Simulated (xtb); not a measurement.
xtb input (GFN2-xTB):

```bash
xtb mol.xyz --gfn 2 --ohess tight --chrg -1 --uhf 0
```
mol.xyz:
```
13

C      1.60442482    -0.65091192    -0.20335426
C      1.48851675     0.83419344     0.14052921
C      0.07062190     0.49581058     0.51661762
C      0.16509785    -0.79841716     0.21272393
C     -1.19716900    -0.95677103    -0.31297510
C     -1.39098328     0.52066194     0.05097090
H      2.40482542    -1.18099893     0.41792301
H      1.61075183     1.48831411    -0.73594689
H      2.10014772     1.15499870     0.97878673
H     -1.33189071    -1.20571252    -1.34370161
H     -1.84736210    -1.60817071     0.33835558
H     -1.54894703     1.13793354    -0.83569227
H     -2.14729391     0.77097920     0.77512660
```

Output:

```
           -------------------------------------------------
          |                Calculation Setup                |
           -------------------------------------------------

           -------------------------------------------------
          |                 G F N 2 - x T B                 |
           -------------------------------------------------

        Reference                      10.1021/acs.jctc.8b01176
      * Hamiltonian:
        H0-scaling (s, p, d)           1.850000    2.230000    2.230000
        zeta-weighting                 0.500000
      * Dispersion:
        s8                             2.700000
        a1                             0.520000
        a2                             5.000000
        s9                             5.000000
      * Repulsion:
        kExp                           1.500000    1.000000
        rExp                           1.000000
      * Coulomb:
        alpha                          2.000000
        third order                    shell-resolved
        anisotropic                    true
        a3                             3.000000
        a5                             4.000000
        cn-shift                       1.200000
        cn-exp                         4.000000
        max-rad                        5.000000

          ...................................................
          :                      SETUP                      :
          :.................................................:
          :  # basis functions                  31          :
          :  # atomic orbitals                  31          :
          :  # shells                           19          :
          :  # electrons                        32          :
          :  max. iterations                   250          :
          :  Hamiltonian                  GFN2-xTB          :
          :  restarted?                      false          :
          :  GBSA solvation                  false          :
          :  PC potential                    false          :
          :  electronic temp.          300.0000000     K    :
          :  accuracy                    1.0000000          :
          :  -> integral cutoff          0.2500000E+02      :
          :  -> integral neglect         0.1000000E-07      :
          :  -> SCF convergence          0.1000000E-05 Eh   :
          :  -> wf. convergence          0.1000000E-03 e    :
          :  Broyden damping             0.4000000          :
          :  net charge                         -1          :
          :  unpaired electrons                  0          :
          ...................................................

 iter      E             dE          RMSdq      gap      omega  full diag
   1    -16.5518496 -0.165518E+02  0.348E+00    3.18       0.0  T
   2    -16.6074192 -0.555696E-01  0.228E+00    2.38       1.0  T
   3    -16.6226620 -0.152428E-01  0.139E+00    2.94       1.0  T
   4    -16.6273491 -0.468705E-02  0.829E-01    2.59       1.0  T
   5    -16.6314587 -0.410967E-02  0.257E-01    2.66       1.0  T
   6    -16.6320245 -0.565724E-03  0.941E-02    2.70       1.0  T
[...]
     5   6 C       10   1 H                                       1.0995342
     5   6 C       11   1 H                                       1.0954068
     6   6 C       12   1 H                                       1.1009086
     6   6 C       13   1 H                                       1.1028738

 * 2 distinct bonds (by element types)

   Z      Z             #   av. dist./Å        max./Å        min./Å
   1 H    6 C           7     1.0988913     1.1075164     1.0905308
   6 C    6 C           5     1.4788587     1.5524062     1.3620349

           -------------------------------------------------
          |               Frequency Printout                |
           -------------------------------------------------
 projected vibrational frequencies (cm⁻¹)
eigval :       -0.00    -0.00    -0.00     0.00     0.00     0.00
eigval :      190.82   273.50   387.45   396.07   652.09   714.32
eigval :      750.92   813.60   864.91   920.60   955.86   980.99
eigval :      992.36  1009.26  1036.12  1054.02  1159.66  1166.23
eigval :     1171.19  1193.46  1210.10  1227.88  1467.04  1473.04
Molecule has no symmetry elements
It seems to be the C1 point group
eigval :     1491.86  1599.97  2722.67  2765.22  2816.17  2836.56
eigval :     2852.63  2883.10  2895.21
 reduced masses (amu)
   1: 10.69   2:  9.64   3: 10.82   4:  9.97   5: 10.71   6:  9.54   7:  6.73   8:  7.19
   9:  7.51  10:  6.96  11:  6.97  12:  8.16  13:  8.92  14:  5.87  15:  4.52  16:  9.00
  17:  8.21  18:  5.94  19:  5.90  20:  4.76  21:  7.55  22:  6.65  23:  4.50  24:  5.21
  25:  3.60  26:  6.91  27:  5.26  28:  9.78  29:  2.07  30:  2.18  31:  2.07  32: 11.45
  33:  1.76  34:  1.98  35:  1.46  36:  1.82  37:  1.83  38:  1.65  39:  1.60
 IR intensities (km·mol⁻¹)
   1: 11.27   2:  2.12   3: 10.79   4:  6.23   5:  7.93   6:  4.02   7: 16.40   8: 24.07
   9: 37.36  10: 15.94  11:  1.93  12:  7.76  13:  1.42  14:  2.76  15: 11.28  16:  5.20
  17:  3.83  18:  5.84  19: 41.91  20:  2.24  21: 12.30  22:  7.50  23: 10.80  24: 26.97
  25:  0.79  26: 15.28  27:  5.88  28: 31.07  29: 19.21  30: 77.39  31: 30.95  32: 59.37
  33:388.88  34:217.71  35:236.05  36:277.33  37:331.21  38:298.81  39:114.39
 Raman intensities (Ä⁴*amu⁻¹)
   1:  0.00   2:  0.00   3:  0.00   4:  0.00   5:  0.00   6:  0.00   7:  0.00   8:  0.00
   9:  0.00  10:  0.00  11:  0.00  12:  0.00  13:  0.00  14:  0.00  15:  0.00  16:  0.00
  17:  0.00  18:  0.00  19:  0.00  20:  0.00  21:  0.00  22:  0.00  23:  0.00  24:  0.00
  25:  0.00  26:  0.00  27:  0.00  28:  0.00  29:  0.00  30:  0.00  31:  0.00  32:  0.00
  33:  0.00  34:  0.00  35:  0.00  36:  0.00  37:  0.00  38:  0.00  39:  0.00
 output can be read by thermo (or use thermo option).
 writing <g98.out> molden fake output.
 recommended (thermochemical) frequency scaling factor: 1.0
           -------------------------------------------------
          |             Thermodynamic Functions             |
           -------------------------------------------------

c1  symmetry found (for desy threshold:  0.10E+00) used in thermo

          ...................................................
          :                      SETUP                      :
          :.................................................:
          :  # frequencies                          33      :
          :  # imaginary freq.                       0      :
          :  linear?                             false      :
          :  only rotor calc.                    false      :
          :  symmetry                               c1      :
          :  rotational number                       1      :
          :  scaling factor                  1.0000000      :
          :  rotor cutoff                   50.0000000 cm⁻¹ :
          :  imag. cutoff                  -20.0000000 cm⁻¹ :
          :.................................................:

    mode    ω/cm⁻¹     T·S(HO)/kcal·mol⁻¹    T·S(FR)/kcal·mol⁻¹   T·S(vib)
   ------------------------------------------------------------------------
       1    190.82    -0.66185 ( 99.53%)    -0.65957 (  0.47%)    -0.66184
       2    273.50    -0.46929 ( 99.89%)    -0.55300 (  0.11%)    -0.46938
   ------------------------------------------------------------------------

   temp. (K)  partition function   enthalpy   heat capacity  entropy
                                   cal/mol     cal/K/mol   cal/K/mol   J/K/mol
 298.15  VIB   3.92                 1587.130     14.477      8.041
         ROT  0.881E+05              888.752      2.981     25.609
         INT  0.346E+06             2475.882     17.458     33.649
         TR   0.681E+27             1481.254      4.968     39.002
         TOT                        3957.1361    22.4259    72.6513   303.9731

       T/K    H(0)-H(T)+PV         H(T)/Eh          T*S/Eh         G(T)/Eh
   ------------------------------------------------------------------------
    298.15    0.630610E-02    0.108653E+00    0.345190E-01    0.741336E-01
   ------------------------------------------------------------------------

         :::::::::::::::::::::::::::::::::::::::::::::::::::::
         ::                  THERMODYNAMIC                  ::
         :::::::::::::::::::::::::::::::::::::::::::::::::::::
         :: total free energy         -16.329469033499 Eh   ::
Note: The following floating-point exceptions are signalling: IEEE_UNDERFLOW_FLAG IEEE_DENORMAL
normal termination of xtb
         ::.................................................::
         :: total energy              -16.403602595655 Eh   ::
         :: zero point energy           0.102346447683 Eh   ::
         :: G(RRHO) w/o ZPVE           -0.028212885527 Eh   ::
         :: G(RRHO) contrib.            0.074133562156 Eh   ::
         :::::::::::::::::::::::::::::::::::::::::::::::::::::

optimized geometry written to: xtbopt.xyz

           -------------------------------------------------
          | TOTAL ENERGY              -16.403602595655 Eh   |
          | TOTAL ENTHALPY            -16.294950050176 Eh   |
          | TOTAL FREE ENERGY         -16.329469033499 Eh   |
          | GRADIENT NORM               0.000356536777 Eh/α |
          | HOMO-LUMO GAP               2.602824723142 eV   |
           -------------------------------------------------

------------------------------------------------------------------------
------------------------------------------------------------------------
 total:
 SCF:
 ANC optimizer:
 analytical hessian:
```

It need not be the lowest isomer of its formula. Whether it binds its extra electron was not tested at this geometry.
